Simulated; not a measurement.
Consider the cleavage of the Sn–Si bond: `CC[SiH2][SnH3]` + `OC(F)(F)F` → `FC(F)(F)[O][SnH3]` + `CC[SiH3]`.

Gas-phase electronic energies from the program, PBE0-D4/def2-TZVP geometries. CBS: MP2 limit from def2 TZ/QZ plus the TZ coupled-cluster correction, frozen cores. Functionals use def2-TZVPP. def2 core potentials past Kr. For Sn outer-core shells are correlated without core-valence functions, which leaves a few kJ/mol of doubt a bond. One conformer a species, not always the lowest.

`CC[SiH2][SnH3]`:

Z-matrix (Å, degrees):
```
C
C 1 1.525
H 1 1.093 2 111.6
H 1 1.093 2 111.4 3 -119.8
H 1 1.093 2 111.5 3 120.1
Si 2 1.883 1 113.7 3 61.2
H 2 1.096 1 110.4 3 -177.8
H 2 1.095 1 110.6 3 -60.7
Sn 6 2.564 2 111.6 1 -59.6
H 6 1.491 2 110.0 1 60.6
H 6 1.490 2 110.5 1 179.5
H 9 1.711 6 110.9 2 -55.8
H 9 1.709 6 111.6 2 -175.8
H 9 1.710 6 111.8 2 63.8
```

`OC(F)(F)F`:

```xyz
6

O     0.333   -0.286    0.998
C    -0.214   -0.056   -0.204
F    -0.582    1.224   -0.357
F    -1.283   -0.819   -0.330
F     0.630   -0.332   -1.207
H     1.115    0.268    1.100
```

`FC(F)(F)[O][SnH3]`:

Cartesian coordinates in Å:
```
F -2.013 0.763 1.487
C -1.228 0.542 0.433
F -1.703 -0.571 -0.189
F -1.436 1.555 -0.433
O 0.026 0.423 0.788
Sn 1.370 -0.538 -0.361
H 1.127 -2.188 -0.053
H 1.050 -0.069 -1.959
H 2.807 0.084 0.287
```

`CC[SiH3]`:

```xyz
11

C     0.507    0.168    1.316
C     0.655    0.199   -0.202
Si   -0.911   -0.290   -1.113
H     1.435    0.458    1.816
H     0.242   -0.831    1.671
H    -0.275    0.852    1.655
H     1.459   -0.472   -0.523
H     0.945    1.200   -0.539
H    -2.027    0.631   -0.759
H    -1.319   -1.673   -0.737
H    -0.710   -0.243   -2.587
```

CCSD(T)/CBS gives -0.13 eV.

**Question.** Another level gave -0.14 eV. Which?
A. HF/def2-TZVPP
B. CCSD/def2-TZVPP
C. PBE0-D4/def2-TZVPP
D. B2PLYP/def2-TZVPP

**Answer.** B. CCSD/def2-TZVPP -0.14, PBE0-D4 0.01, B2PLYP -0.20, HF/def2-TZVPP -0.32 eV.

Largest T1 diagnostic among the species: 0.013.

The D4 term adds +0.03 eV with B3LYP and +0.02 eV with PBE0; it sums over pairs of atoms, weighted by their polarisabilities, and B3LYP, whose exchange is more repulsive, gets the larger term. In def2-TZVPP, CCSD(T) changes the Hartree–Fock value by +0.19 eV (the triples alone add +0.01 eV) and MP2 changes it by +0.19 eV.

B3LYP here is the variant with VWN-RPA as its local correlation; programs differ in this.

CCSD(T)/CBS has its own doubt, a few kJ/mol and more with outer-core shells, so smaller differences from it don't rank the levels.

Wall-clock times of runs on species here (6 to 14 atoms): PBE0-D4/def2-TZVPP single point (4 runs), 1.6 to 3.5 s each on 2 to 4 threads, plus one NVIDIA H100 GPU for one of the runs; PBE0-D4/def2-TZVP relaxation (4 runs), 15 to 47 s each on 2 to 4 threads, plus one NVIDIA H100 GPU for one of the runs; CCSD(T)/def2-TZVPP single point (4 runs), 3.7 s to 6.6 min each on 2 to 4 threads, plus one NVIDIA H100 GPU for one of the runs; PBE0-D4/def2-TZVP vibrational analysis (3 runs), 60 s to 2.8 min each on 2 to 4 threads. They ran on AMD EPYC 7R13 or Arm Neoverse V1 (where recorded). Some hosts and some GPUs were shared with other jobs. The program was a development build.
